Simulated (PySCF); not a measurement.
An unknown is described by computed data only.

Formula: C7H15OPSi.

* Rotational structure: rotational constants A, B, C: 1.133, 0.668, 0.474 GHz [PBE0-D3(BJ)/def2-SVP]
* Dipole: 1.72 D [PBE0/pcSseg-1]
* NMR, other nuclei: isotropic shieldings of nuclei other than C and H, by class: -363 (1 O), 422 (1 Si), 333 (1 P) ppm [GIAO PBE0/pcSseg-1]
* 1H NMR: chemical shifts (computed TMS as zero) by class: 3.94 (3 H), 2.50 (2 H), 2.18 (3 H), 0.86 (2 H), 0.70 (2 H), 0.39 (1 H), 0.19 (2 H) ppm [GIAO PBE0/pcSseg-1]
* 13C NMR: chemical shifts (computed TMS as zero) by class: 207.8 (1 C), 50.7 (1 C), 31.2 (1 C), 14.6 (1 C), 9.7 (1 C), 5.6 (2 C) ppm [GIAO PBE0/pcSseg-1]

Gas-phase values; electronic properties from PySCF, density fitting. Levels stand in brackets. The structure is a single PBE0-D3(BJ)/def2-SVP conformer in the gas phase; no vibrational or solvent corrections. Each NMR value is the plain mean over a class of atoms that symmetry, rotation or inversion makes alike.

Q: Give a SMILES that accounts for the data.

A: Numbering: `[CH3:1][C:2](=[O:3])[CH2:4][P:5]([CH2:6][SiH3:7])[CH:8]1[CH2:9][CH2:10]1`. 7 carbons fall into 6 classes; from least to most shielded: ketone carbonyl carbon [C2] (207.8 ppm), chain sp3 carbon bound to phosphorus [C4] (50.7 ppm), methyl carbon next to a carbonyl [C1] (31.2 ppm), ring sp3 carbon bound to phosphorus [C8] (14.6 ppm), chain sp3 carbon bound to silicon [C6] (9.7 ppm), three-membered-ring carbon [C9/C10] (5.6 ppm, 2 C, up to 3.7 ppm apart in this geometry). Hydrogen classes from least to most shielded: 3 H on an SiH3 silicon, Si7 (3.94 ppm), 2 H on an sp3 carbon bound to phosphorus, C4 (2.50 ppm, a mean of values up to 0.7 ppm apart in this geometry), 3 H on a methyl carbon next to a carbonyl, C1 (2.18 ppm, a mean of values up to 0.9 ppm apart in this geometry), 2 H on an sp3 carbon bound to silicon, C6 (0.86 ppm), 2 H on 2 three-membered-ring carbons, C9/C10 (0.70 ppm), 1 H on an sp3 carbon bound to phosphorus, C8 (0.39 ppm), 2 H on 2 three-membered-ring carbons, C9/C10 (0.19 ppm). The other shieldings belong to: -363 ppm, ketone oxygen [O3]; 422 ppm, SiH3 silicon [Si7]; 333 ppm, phosphine phosphorus [P5]. The optimised geometry has point group C1 and is an asymmetric top. Structure: `C1C(P(C[SiH3])CC(=O)C)C1`. Computed isomers that give other values at the same levels: `CCP1CCC(OC)=C1[SiH3]` (rotational constant A: 1.274 GHz; this holds for the one conformer computed); `CC(C)[P@@]1(=O)CC=C([SiH3])C1` (13C chemical shifts (computed TMS as zero) by class: 152.6 (1 C), 143.0 (1 C), 35.9 (1 C), 33.3 (1 C), 32.3 (1 C), 17.4 (1 C), 14.8 (1 C) ppm); `C=CCP(C[SiH3])CC(C)=O` (13C chemical shifts (computed TMS as zero) by class: 210.9 (1 C), 136.1 (1 C), 131.1 (1 C), 40.3 (1 C), 32.6 (1 C), 31.3 (1 C), 2.1 (1 C) ppm). The assignments are read from this structure; whether some other isomer fits the data as well wasn't checked.

Shape of the structure used: `[CH3:1][C:2](=[O:3])[CH2:4][P:5]([CH2:6][SiH3:7])[CH:8]1[CH2:9][CH2:10]1`: C1–C2–C4–P5 -75°, C2–C4–P5–C6 -166°, C4–P5–C6–Si7 -73°, C4–P5–C8–C9 167°.

Wall times with 25 atoms in the input: PBE0/pcSseg-1 NMR shielding (3 runs), 65 to 82 s each; PBE0-D3(BJ)/def2-SVP geometry optimisation (2 runs), 5 to 5.4 min each. They ran on one thread of various Arm Neoverse and Intel Xeon processors. The times give a sense of scale, and aren't a controlled comparison. The hosts were shared with other jobs.
